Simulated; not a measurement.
Correlation energies from several functionals, in hartree. Species: Pd45+ 1s1; Rf2+ [Rn] 5f14 7s2. Method: non-relativistic Kohn-Sham, r2SCAN, spin-polarised, spherical densities, point nucleus; meta-GGA in the generalised Kohn-Sham scheme; computed with a radial shooting solver on a logarithmic mesh with Libxc functionals. Every spin shell is full or empty, so the densities are truly spherical. Functionals are evaluated on that one density, not self-consistently.

functional       Pd45+     Rf2+
PW92         -0.071880  -11.119
VWN5         -0.071794  -11.162
PZ           -0.072806  -11.134
Wigner               0  -5.5503
Chachiyo     -0.071687  -11.010
PBE         -0.0060141  -6.6952
LYP                  0  -5.7068
P86          -0.056117  -7.4956
PW91         -0.011698  -7.1619
AM05         -0.062629  -10.537
OP (B88)             0  -5.6227
revTPSS              0  -6.7401
r2SCAN               0  -6.7666
B95                  0  -8.3973
Tao-Mo               0  -6.5774

Of two timed runs behind this, the shorter took 0.08 s of wall time and the longer 0.5 s, on one thread (processor not recorded).
